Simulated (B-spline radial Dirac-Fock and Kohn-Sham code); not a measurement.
# Ac²⁹⁺: scattering cross sections and density moments

System: actinium as Ac²⁹⁺, [Kr] 4d10 4f14.

Method: Dirac-Fock orbitals of the configuration average with a finite nucleus. Computed with a radial atomic solver.

| Property | Result |
| --- | --- |
| Sum of ⟨r⟩ | 14.70 bohr |
| Sum of ⟨r²⟩ | 5.281 bohr² |
| Sum of ⟨1/r⟩ | 710.32 per bohr |
| Langevin diamagnetic susceptibility | -4.18 × 10⁻⁶ cm³/mol |
| Lamb shielding (α²/3)Σ⟨1/r⟩ | 12610 ppm |

Coherent scattering is the Thomson cross section weighted by f₀², without anomalous dispersion; incoherent scattering is Klein-Nishina weighted by S. The Lamb formula is the non-relativistic shielding expression. Electron correlation is left out. A dash stands where the photon energy is too low for the impulse approximation behind that column.

```
hν (keV)  coherent (b)  incoherent (b)  incoherent per electron (b)
       1          2385               –                            –
       2          2355               –                            –
       5          2164               –                            –
      20         876.5           10.10                        0.168
      30         529.7           14.34                        0.239
      50         260.5           19.26                        0.321
     100         86.37           22.54                        0.376
     500         4.811           16.66                        0.278
```

Incoherent scattering overtakes coherent scattering between 100 and 500 keV.
